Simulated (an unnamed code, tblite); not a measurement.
Cost and result up the ladder for BeMe(OMe) (C2H6BeO) (10 atoms). The state is a singlet with charge 0. Geometry: r2SCAN-D4/def2-TZVP.

| atom | x (Å) | y (Å) | z (Å) |
| --- | --- | --- | --- |
| Be1 | 0.032 | -0.305 | 0.476 |
| C2 | 0.125 | -1.217 | 1.893 |
| H3 | 1.133 | -1.605 | 2.068 |
| H4 | -0.546 | -2.082 | 1.870 |
| H5 | -0.146 | -0.631 | 2.777 |
| O6 | -0.045 | 0.446 | -0.690 |
| C7 | -0.122 | 1.191 | -1.853 |
| H8 | 0.784 | 1.065 | -2.457 |
| H9 | -0.234 | 2.257 | -1.625 |
| H10 | -0.981 | 0.880 | -2.459 |

The unnamed code on 4 threads of Arm Neoverse V1 on a shared host; xTB runs through tblite. Times are rough, summed over both states, and most runs start from the orbitals of an earlier one. PBE0-D4/def2-TZVP serves as the yardstick here, not as an exact answer. The other state is a doublet.

The xTB rows come from tblite. HOMO above LUMO, or a gap near zero within one spin, warns that the state may not be the lowest or that an electron is smeared out.

Raw xTB energies of ions are shifted by several eV.

```tsv
level	functions	vertical IE (eV)	difference from PBE0-D4/def2-TZVP (eV)	remarks
PBE-D4/def2-TZVP	148	9.99	-0.43	gap within one spin near zero (+1 doublet)
GFN1-xTB	28	14.74	4.32	–
PBE0-D4/def2-TZVP (with forces)	148	10.42	0.00	–
r2SCAN-D4/def2-TZVP	148	10.11	-0.31	gap within one spin near zero (+1 doublet)
GFN2-xTB	22	13.78	3.36	–
```

Q: Estimate how long each takes.

A: PBE-D4/def2-TZVP 6.9 s; PBE0-D4/def2-TZVP (with forces) 10 s; r2SCAN-D4/def2-TZVP 13 s. On shared hardware such times vary by a factor of up to 3.
